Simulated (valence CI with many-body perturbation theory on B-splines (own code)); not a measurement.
**E1 transitions of Th84+**

Level of theory: relativistic CI+MBPT: four valence electrons over a frozen Dirac-Fock core [He], a basis of 11 s, 11 p, 9 d, 7 f, 5 g, 2 h, 1 i functions for each j, with the one-electron correlation potential Σ1 (screened to all orders), the two-electron term Σ2, the three-electron term Σ3, Breit, model QED; selected single and double excitations, second order for the rest (own B-spline code, finite nucleus).

The last digits are not significant, and no measured levels were compared; by estimate large intervals hold to a few tenths of a per cent, small ones and those within an open d or f shell to about a per cent. Among the levels kept, up to 310 cm⁻¹ of a level comes from second order outside the variational space, and about a tenth of that is noise between levels of different J, which matters for small intervals.

Lines 101 to 150 of 241 in falling wavelength, among levels below 1625.8 Ry, chosen from the strongest by gf and those to the six lowest levels. Wavelengths and rates use the calculated energies. Electric multipoles are in the length gauge, E1 and E2 with the static RPA response of the core. Weak lines are less certain than strong ones. Lines between different terms over intervals too small for the method are left out, as are lines whose strength nearly cancels. The highest levels of a list are the least certain.

Levels are named by their leading jj configuration (3d3/2^4 stands for four electrons in 3d with j = 3/2), which in mixed levels can hold well under half, so a name can repeat and another be missing. Letters in brackets count levels of one name in rising energy.

```
λ vac (nm)                           Upper                       Lower   A (s⁻¹)  log gf  Branch %
    0.2991      (2s 2p1/2 2p3/2^2) J=2 [b]      (2s^2 2p1/2 2p3/2) J=1  1.06e+13   -1.15       7.4
    0.2986      (2s 2p1/2 2p3/2^2) J=1 [b]      (2s^2 2p1/2 2p3/2) J=1  3.80e+12   -1.82       4.9
    0.2977                (2s 2p3/2^3) J=1          (2s^2 2p3/2^2) J=2  1.25e+14   -0.30      72.7
    0.2974           (2p1/2^2 2p3/2^2) J=2      (2s 2p1/2^2 2p3/2) J=2  7.17e+13   -0.32      51.7
    0.2951             (2p1/2 2p3/2^3) J=2      (2s 2p1/2 2p3/2^2) J=3  3.59e+13   -0.63      17.1
    0.2930             (2p1/2 2p3/2^3) J=1  (2s 2p1/2 2p3/2^2) J=2 [a]  4.42e+13   -0.77      20.6
   0.09663          (2s^2 2p1/2 3p1/2) J=0      (2s 2p1/2^2 2p3/2) J=1  8.34e+12   -2.93      45.6
   0.09512             (2s 2p1/2^2 3s) J=1      (2s 2p1/2^2 2p3/2) J=1  1.03e+14   -1.38      15.8
   0.09501     (2s 2p1/2 2p3/2 3s) J=2 [b]  (2s 2p1/2 2p3/2^2) J=1 [b]  2.22e+14   -0.82      26.5
   0.09473             (2s 2p1/2^2 3s) J=0      (2s 2p1/2^2 2p3/2) J=1  6.17e+14   -1.08     100.0
   0.09466          (2p1/2^2 2p3/2 3s) J=2       (2p1/2^2 2p3/2^2) J=2  3.27e+14   -0.66      82.1
   0.09457          (2p1/2^2 2p3/2 3s) J=1       (2p1/2^2 2p3/2^2) J=2  5.40e+14   -0.66      65.0
   0.09441     (2s 2p1/2 2p3/2 3s) J=1 [b]  (2s 2p1/2 2p3/2^2) J=2 [b]  4.62e+14   -0.73      47.5
   0.09432     (2s 2p1/2 2p3/2 3s) J=2 [c]  (2s 2p1/2 2p3/2^2) J=2 [b]  2.47e+14   -0.78      47.8
   0.09430         (2s 2p1/2 2p3/2 3s) J=3      (2s 2p1/2 2p3/2^2) J=3  2.94e+14   -0.56      63.6
   0.09428             (2s 2p1/2^2 3s) J=1      (2s 2p1/2^2 2p3/2) J=2  5.49e+14   -0.66      84.1
   0.09427     (2s 2p1/2 2p3/2 3s) J=2 [a]  (2s 2p1/2 2p3/2^2) J=2 [a]  2.92e+14   -0.71      71.8
   0.09417             (2s^2 2p1/2 3s) J=1      (2s^2 2p1/2 2p3/2) J=2  5.40e+14   -0.67      70.5
   0.09407             (2s^2 2p1/2 3s) J=0      (2s^2 2p1/2 2p3/2) J=1  6.52e+14   -1.06     100.0
   0.09405             (2s^2 2p1/2 3s) J=1      (2s^2 2p1/2 2p3/2) J=1  1.07e+14   -1.37      14.0
   0.09404     (2s 2p1/2 2p3/2 3s) J=2 [b]      (2s 2p1/2 2p3/2^2) J=3  4.51e+14   -0.52      53.7
   0.09399     (2s 2p1/2 2p3/2 3s) J=1 [a]  (2s 2p1/2 2p3/2^2) J=2 [a]  4.93e+14   -0.71      56.9
   0.09394             (2s^2 2p3/2 3s) J=2          (2s^2 2p3/2^2) J=2  3.31e+14   -0.66      68.5
   0.09386             (2s^2 2p3/2 3s) J=1          (2s^2 2p3/2^2) J=2  5.48e+14   -0.66      59.0
   0.09042  (2s 2p1/2 2p3/2 3p1/2) J=2 [b]          (2s^2 2p3/2^2) J=2  1.08e+12   -3.18       0.1
   0.08652          (2s 2p1/2^2 3d3/2) J=1      (2s 2p1/2^2 2p3/2) J=1  4.58e+14   -0.81      81.2
   0.08649          (2s 2p1/2^2 3d3/2) J=2      (2s 2p1/2^2 2p3/2) J=1  3.24e+13   -1.74       5.0
   0.08583          (2s 2p1/2^2 3d3/2) J=1      (2s 2p1/2^2 2p3/2) J=2  9.89e+13   -1.48      17.5
   0.08580  (2s 2p1/2 2p3/2 3d3/2) J=2 [a]  (2s 2p1/2 2p3/2^2) J=2 [a]  3.27e+14   -0.74      26.4
   0.08580          (2s 2p1/2^2 3d3/2) J=2      (2s 2p1/2^2 2p3/2) J=2  5.77e+14   -0.50      89.6
   0.08578          (2s^2 2p1/2 3d3/2) J=2      (2s^2 2p1/2 2p3/2) J=2  5.35e+14   -0.53      88.9
   0.08576  (2s 2p1/2 2p3/2 3d3/2) J=1 [a]  (2s 2p1/2 2p3/2^2) J=2 [a]  4.49e+14   -0.83      44.0
   0.08569  (2s 2p1/2 2p3/2 3d3/2) J=2 [b]      (2s 2p1/2 2p3/2^2) J=3  4.53e+14   -0.60       9.9
   0.08568          (2s^2 2p1/2 3d3/2) J=2      (2s^2 2p1/2 2p3/2) J=1  5.97e+13   -1.48       9.9
   0.08561          (2s^2 2p1/2 3d3/2) J=1      (2s^2 2p1/2 2p3/2) J=2  9.51e+13   -1.50       1.8
   0.08551          (2s^2 2p1/2 3d3/2) J=1      (2s^2 2p1/2 2p3/2) J=1  5.02e+14   -0.78       9.5
   0.08549          (2s^2 2p3/2 3d3/2) J=2          (2s^2 2p3/2^2) J=2  3.85e+14   -0.68       9.7
   0.08544          (2s^2 2p3/2 3d3/2) J=3          (2s^2 2p3/2^2) J=2  1.31e+14   -1.00       3.6
   0.08540          (2s^2 2p3/2 3d3/2) J=1          (2s^2 2p3/2^2) J=2  6.41e+14   -0.68      14.0
   0.08482          (2s 2p1/2^2 3d5/2) J=2      (2s 2p1/2^2 2p3/2) J=1  3.07e+15    0.22      89.8
   0.08450  (2s 2p1/2 2p3/2 3p3/2) J=3 [a]          (2s^2 2p3/2^2) J=2  6.32e+12   -2.32       8.0
   0.08431  (2s 2p1/2 2p3/2 3p3/2) J=2 [a]          (2s^2 2p3/2^2) J=2  3.22e+13   -1.77       5.1
   0.08427          (2s 2p1/2^2 3d5/2) J=3      (2s 2p1/2^2 2p3/2) J=2  3.44e+15    0.41     100.0
   0.08426          (2s^2 2p3/2 3d5/2) J=1          (2s^2 2p3/2^2) J=0  3.38e+15    0.03      91.0
   0.08420          (2s^2 2p1/2 3d5/2) J=2      (2s^2 2p1/2 2p3/2) J=2  3.22e+14   -0.77      10.2
   0.08416          (2s^2 2p1/2 3d5/2) J=3      (2s^2 2p1/2 2p3/2) J=2  3.44e+15    0.41     100.0
   0.08415          (2s 2p1/2^2 3d5/2) J=2      (2s 2p1/2^2 2p3/2) J=2  2.99e+14   -0.80       8.7
   0.08414  (2s 2p1/2 2p3/2 3p3/2) J=2 [b]          (2s^2 2p3/2^2) J=2  4.55e+13   -1.62       7.2
   0.08410          (2s^2 2p1/2 3d5/2) J=2      (2s^2 2p1/2 2p3/2) J=1  2.83e+15    0.18      89.7
   0.08406  (2s 2p1/2 2p3/2 3p3/2) J=3 [b]          (2s^2 2p3/2^2) J=2  2.46e+14   -0.74      29.9
```

Task: How does gf follow from A for the line at 0.08578 nm?

Result: gf = 1.4992 × (2J+1)_upper × A / σ², with σ = 116583024 cm⁻¹ and 2J+1 = 5: gf = 0.295.

Timing: the calculation behind this needed 2.7 min of wall time on one thread of AMD EPYC 9R45 (Zen 5). The host was shared with other jobs.
